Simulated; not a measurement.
Values are calculated unless marked as measured or tabulated.
The americium ion Am63+, 32 electrons, occupied as [Ar] 3d10 4s2 4p1 4f1 (not the ground configuration).

Level of theory: Dirac Kohn-Sham, PBE, spin-unpolarised, spherical densities, point nucleus; open shells are shared between the two j in proportion to 2j + 1 (a radial shooting solver on a logarithmic mesh with Libxc functionals).

Energy parts (hartree):
total: -27062.7946
kinetic: 34591.1071
electron-nucleus: -65634.6792
Hartree: 4333.1658
exchange-correlation: -352.3882

Orbitals (lengths in bohr, moments of r in powers of bohr):
| orbital | occ. | eigenvalue (hartree) | <1/r> |
|---|---|---|---|
| 1s1/2 | 2 | -4751.848 | 130.7 |
| 2s1/2 | 2 | -1013.753 | 33.33 |
| 2p1/2 | 2 | -983.9395 | 33.16 |
| 2p3/2 | 4 | -817.8045 | 23.71 |
| 3s1/2 | 2 | -357.5122 | 12.29 |
| 3p1/2 | 2 | -344.4662 | 12.17 |
| 3p3/2 | 4 | -304.2462 | 9.665 |
| 3d3/2 | 4 | -284.7766 | 9.542 |
| 3d5/2 | 6 | -276.6217 | 9.055 |
| 4s1/2 | 2 | -175.5034 | 5.933 |
| 4p1/2 | 0.333333 | -169.7396 | 5.847 |
| 4p3/2 | 0.666667 | -155.6977 | 4.965 |
| 4f5/2 | 0.428571 | -135.1847 | 4.482 |
| 4f7/2 | 0.571429 | -134.2308 | 4.416 |

The highest occupied level is 4f7/2 at -3652.6 eV. Summed over all electrons, <r^2> = 0.7365 bohr^2, which gives a Langevin (diamagnetic) susceptibility term of -0.583 x 10^-6 cm^3/mol. The density falls to 0.001 e/bohr^3 at r = 0.72 bohr.

Cost: the calculation behind this took 0.1 s (wall time) on one thread (processor not recorded).
